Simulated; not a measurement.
Gas-phase electronic energies from the program, PBE0-D4/def2-TZVP geometries. CBS: MP2 limit from def2 TZ/QZ plus the TZ coupled-cluster correction, frozen cores. This one scheme is used for every species. DFT in def2-TZVPP. HSE06 is defined as in plane-wave codes. One conformer a species, not always the lowest.

`N#[C][AlH][Cl]` + `O=CO` → `N#COC=O` + `[AlH2][Cl]`  (substitution at a C–Al bond)

`N#[C][AlH][Cl]`:

Cartesian coordinates in Å:
```
N 1.407 -1.915 0.486
C 0.758 -0.986 0.271
Al -0.293 0.593 -0.062
Cl -2.015 0.321 -1.188
H 0.144 1.987 0.493
```

`O=CO`:

```xyz
5

O    -0.952   -0.447    0.823
C    -0.293    0.268    0.130
O     0.798   -0.107   -0.543
H    -0.493    1.334   -0.049
H     0.940   -1.048   -0.360
```

`N#COC=O`:

```xyz
6

N    -1.546    1.415   -1.114
C    -0.842    0.953   -0.329
O    -0.067    0.491    0.603
C     0.642   -0.680    0.322
O     0.581   -1.265   -0.696
H     1.232   -0.914    1.214
```

`[AlH2][Cl]`:

```xyz
4

Al    0.092   -0.025    0.129
Cl   -1.116    0.305   -1.553
H    -0.589    0.074    1.545
H     1.613   -0.354   -0.121
```

CCSD(T)/CBS gives +195.8 kJ/mol.

Task: Another level gave +179.5 kJ/mol. Which?
A. BHLYP/def2-TZVPP
B. MP2/def2-TZVPP
C. revPBE/def2-TZVPP
D. HSE06/def2-TZVPP

Result: D. HSE06 179.5, revPBE 173.8, MP2/def2-TZVPP 196.5, BHLYP 189.3 kJ/mol.

Largest T1 diagnostic among the species: 0.017.

At CCSD(T), def2-SVP lies −18.4 kJ/mol from the extrapolated value and def2-TZVPP −4.1 kJ/mol. Leaving LDA and LC-ωPBE aside and taking each functional with its dispersion term where it has one, the values, not all of them listed here, spread over 19.9 kJ/mol, from revPBE-D4 to BHLYP-D4. LDA lies −10.4 kJ/mol from PBE without D4.

CCSD(T)/CBS has its own doubt, a few kJ/mol and more with outer-core shells, so smaller differences from it don't rank the levels.

Wall times of runs on species here (4 to 6 atoms): CCSD(T)/def2-SVP single point (4 runs), 0.2 to 2.5 s each; PBE-D4/def2-TZVPP single point (4 runs), 0.5 to 1.8 s each; PBE0-D4/def2-TZVPP single point (4 runs), 0.5 to 1.9 s each; BHLYP-D4/def2-TZVPP single point (4 runs), 0.55 to 2.1 s each; CCSD(T)/def2-TZVPP single point (4 runs), 0.85 to 48 s each; PBE0-D4/def2-TZVP vibrational analysis (4 runs), 2.9 to 63 s each. They ran on 2 to 4 threads of various AMD EPYC and Arm Neoverse processors. The hosts were shared with other jobs. The program was a development build.
